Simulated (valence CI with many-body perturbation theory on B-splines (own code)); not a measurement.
Sg XCIV: E2, M1 decay

Calculated by relativistic CI+MBPT: three valence electrons over a frozen Dirac-Fock core [Ne], radial functions for each j: 11 s, 11 p, 10 d, 8 f, 5 g, 2 h, with the one-electron correlation potential Σ1, the two-electron term Σ2, the three-electron term Σ3, Breit, model QED; selected CI, second order for the rest, scaled by the run's own slope (own B-spline code, finite nucleus).

The last digits are not significant, and no measured levels were compared; by estimate large intervals hold to a few tenths of a per cent, small ones and those within an open d or f shell to about a per cent.

Lines 1 to 31 of 31 in falling wavelength, among levels below 691.41 Ry, chosen from the decays that carry over 1 % of a level's rate. Wavelengths and rates use the calculated energies. Electric multipoles are in the length gauge with retardation, E1 and E2 with the static RPA response of the core. M1 uses the relativistic operator with retardation. Weak lines are less certain than strong ones. Lines between different terms over intervals too small for the method are left out, as are lines whose strength nearly cancels. The highest levels of a list are the least certain.

Levels are named by their leading jj configuration (3d3/2^4 stands for four electrons in 3d with j = 3/2), which in mixed levels can hold well under half, so a name can repeat and another be missing. Letters in brackets count levels of one name in rising energy.

```csv
λ vac (Å),Upper,Lower,Type,A (s⁻¹),Branch %
5.730,(3s 3p3/2 3d5/2) J=9/2,(3s 3p1/2 3d5/2) J=7/2,M1,4.42e+10,84.4
5.730,(3s 3p3/2 3d5/2) J=9/2,(3s 3p1/2 3d5/2) J=7/2,E2,2.41e+09,4.6
5.720,(3s 3p1/2 3p3/2) J=3/2 [a],(3s 3p1/2^2) J=1/2,M1,4.60e+10,6.8
5.663,(3s 3p3/2 3d5/2) J=9/2,(3s 3p1/2 3d5/2) J=5/2 [a],E2,4.61e+09,8.8
5.641,(3s 3p1/2 3p3/2) J=5/2,(3s 3p1/2^2) J=1/2,E2,6.21e+09,13.4
5.582,(3s^2 3p3/2) J=3/2,(3s^2 3p1/2) J=1/2,M1,4.44e+10,47.8
5.582,(3s^2 3p3/2) J=3/2,(3s^2 3p1/2) J=1/2,E2,7.63e+09,8.2
4.419,(3s 3p1/2 3d3/2) J=3/2 [a],(3s^2 3p1/2) J=1/2,E2,4.01e+09,3.5
4.368,(3s 3p1/2 3d3/2) J=5/2,(3s^2 3p1/2) J=1/2,E2,1.63e+10,20.2
4.324,(3p1/2^2 3d3/2) J=3/2,(3s 3p1/2^2) J=1/2,E2,2.52e+10,6.8
3.769,(3p1/2 3d3/2 3d5/2) J=7/2 [a],(3s 3p1/2 3d3/2) J=5/2,E2,3.31e+10,1.4
3.769,(3p1/2 3d5/2^2) J=9/2,(3s 3p1/2 3d5/2) J=5/2 [b],E2,3.87e+10,1.1
3.762,(3p1/2 3d5/2^2) J=3/2,(3s 3p1/2 3d5/2) J=3/2,E2,5.63e+10,1.2
3.756,(3s 3d5/2^2) J=7/2,(3s^2 3d5/2) J=5/2,E2,1.05e+11,1.8
3.751,(3p1/2 3d5/2^2) J=5/2,(3s 3p1/2 3d5/2) J=5/2 [b],E2,6.79e+10,1.6
3.749,(3p1/2 3d5/2^2) J=9/2,(3s 3p1/2 3d5/2) J=7/2,E2,6.25e+10,1.7
3.748,(3s 3p1/2 3d5/2) J=5/2 [b],(3s^2 3p1/2) J=1/2,E2,5.89e+10,2.9
3.746,(3s 3d5/2^2) J=3/2,(3s^2 3d5/2) J=5/2,E2,8.80e+10,1.4
3.745,(3p1/2 3d3/2 3d5/2) J=9/2,(3s 3p1/2 3d3/2) J=5/2,E2,4.80e+10,2.4
3.743,(3s 3p1/2 3d5/2) J=3/2,(3s^2 3p1/2) J=1/2,E2,6.43e+10,1.6
3.732,(3p1/2^2 3d5/2) J=5/2,(3s 3p1/2^2) J=1/2,E2,5.08e+10,2.4
3.731,(3p1/2 3d5/2^2) J=7/2,(3s 3p1/2 3d5/2) J=5/2 [a],E2,6.31e+10,1.5
3.729,(3s 3p3/2 3d5/2) J=1/2,(3s^2 3p3/2) J=3/2,E2,6.42e+10,1.4
3.715,(3p1/2 3d3/2 3d5/2) J=3/2 [a],(3s 3p1/2 3d3/2) J=3/2 [a],E2,4.01e+10,1.2
3.709,(3p1/2 3d3/2 3d5/2) J=1/2,(3s 3p1/2 3d3/2) J=3/2 [a],E2,4.52e+10,1.9
3.707,(3p1/2 3d5/2^2) J=1/2,(3s 3p1/2 3d5/2) J=5/2 [b],E2,5.86e+10,1.1
2.199,(3s^2 4p1/2) J=1/2,(3s^2 3p3/2) J=3/2,E2,1.94e+12,1.5
1.897,(3s^2 4p3/2) J=3/2,(3s^2 3p3/2) J=3/2,E2,1.11e+12,1.5
1.416,(3s^2 4p3/2) J=3/2,(3s^2 3p1/2) J=1/2,E2,1.15e+12,1.5
1.355,(3s^2 4f5/2) J=5/2,(3s^2 3p1/2) J=1/2,E2,1.43e+13,1.3
1.327,(3s 3p1/2 4d5/2) J=3/2,(3s^2 3p1/2) J=1/2,E2,3.97e+12,1.0
```

Time and hardware: the run behind this took 55 s (wall time) on one thread of Intel Xeon 6975P-C (Granite Rapids). The host was shared with other jobs, which can slow a run.
